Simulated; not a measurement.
Problem. Valence configurations of Md+ (all share [Rn]). Calculated with a radial shooting solver on a logarithmic mesh with Libxc functionals: scalar-relativistic Kohn-Sham, LDA (Slater exchange, Perdew-Wang correlation), spin-polarised, spherical densities, finite nucleus; open shells are filled with parallel spins first (spin-orbit coupling, left out, can overturn this in heavy ions); Fermi nuclear charge, rms radius 5.89 fm (estimated from 0.836 A^(1/3) + 0.57 fm). Order these by energy: 5f12 6d1 7s1; 5f13.5 7s0.5; 5f13 6d1; 5f13 7s1; 5f11 7s1 7p2; 5f13 7p1; 5f11 6d1 7s2; 5f13 7s0.5 7p0.5; 5f12 7s1 7p1; 5f14.

Solution. From the lowest, in eV above it: 5f13.5 7s0.5 0.000; 5f14 0.185; 5f13 7s1 0.577; 5f13 7s0.5 7p0.5 2.967; 5f13 6d1 4.203; 5f13 7p1 5.373; 5f12 6d1 7s1 7.560; 5f12 7s1 7p1 10.132; 5f11 6d1 7s2 16.141; 5f11 7s1 7p2 25.713. NIST lists [Rn] 5f13 7s1 as the ground configuration; this level of theory puts 5f13.5 7s0.5 lower, by 0.577 eV. The energies are those of spherical high-spin densities, not of single terms.

Time and hardware: 10 timed runs behind this took 0.31 to 0.34 s of wall time each (median 0.33 s), on one thread (processor not recorded).
